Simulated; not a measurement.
Program: an electronic-structure code.

Input:

```yaml
accuracy: low
crystal:
  lattice:
    - [4.58, 0.0, 0.0]
    - [3.435, 5.949595, 0.0]
    - [0.0, 0.0, 17.382645]
  atoms:
    - { symbol: Be, position: [-0.16666668, 0.22222223, 0.05752862] }
    - { symbol: Be, position: [0.33333332, 0.22222223, 0.05752862] }
    - { symbol: Be, position: [-0.16666668, 0.55555556, 0.05752862] }
    - { symbol: Be, position: [0.33333332, 0.55555556, 0.05752862] }
    - { symbol: Be, position: [-0.16666668, 0.88888889, 0.05752862] }
    - { symbol: Be, position: [0.33333332, 0.88888889, 0.05752862] }
    - { symbol: Be, position: [-0.01664914, 0.00413645, 0.16442118] }
    - { symbol: Be, position: [0.48308764, 0.02252818, 0.16487132] }
    - { symbol: Be, position: [0.00771518, 0.33205034, 0.16714439] }
    - { symbol: Be, position: [0.48795089, 0.35191257, 0.16759593] }
    - { symbol: Be, position: [0.02455708, 0.68055618, 0.17011026] }
    - { symbol: Be, position: [0.53531697, 0.66596867, 0.1611505] }
    - { symbol: Be, position: [-0.14965011, 0.21027044, 0.2713782] }
    - { symbol: Be, position: [0.33011245, 0.21504485, 0.27301008] }
    - { symbol: Be, position: [-0.16016689, 0.55490747, 0.2662019] }
    - { symbol: Be, position: [0.35667028, 0.56086734, 0.27185835] }
    - { symbol: Be, position: [-0.15783364, 0.90435399, 0.2664638] }
    - { symbol: Be, position: [0.35262514, 0.88375567, 0.26476655] }
    - { symbol: Be, position: [0.06958868, -0.02811778, 0.37164031] }
    - { symbol: Be, position: [0.52237105, -0.00274964, 0.37937641] }
    - { symbol: Be, position: [0.02925871, 0.33035713, 0.37677206] }
    - { symbol: Be, position: [0.50242304, 0.33771646, 0.37588006] }
    - { symbol: Be, position: [-0.00696222, 0.67754127, 0.37221182] }
    - { symbol: Be, position: [0.53878581, 0.65659605, 0.3795979] }
basis:
  ecutwfc: 420.0
kpoints:
  mp_grid: { grid: [3, 2, 1] }
hamiltonian:
  xc: pbe
  dispersion: d3bj
scf:
  occupations: { method: fermi_dirac, width: 0.05 }
  lower_state_search: "off"
  max_iter: 65
md:
  timestep: 1
  n_steps: 25
  ensemble: nvt_langevin
  initial_velocities: maxwell_boltzmann
  seed: 704252
  constraints: [{ sites: [0, 1, 2, 3, 4, 5] }]
```

Launched with:

```bash
$ dft run input.yaml --threads 1 --pin off --max-ram 3072MiB --backend cpu --events-out ev --progress --plain --runs-dir out
```

Task: What happens when this is run?

Result: The input was rejected before any iteration.

```
Error: invalid value for `md.temperature`: is required — the nvt_* ensembles, npt_langevin and the maxwell_boltzmann velocity draw need a target temperature in K
```

The PBE-D3(BJ) dynamics run behind this (24 atoms in its input) lasted 0.02 s of wall time on one thread of Intel Xeon 6975P-C (Granite Rapids). The host was shared, so the time is rough. The program was a development build.
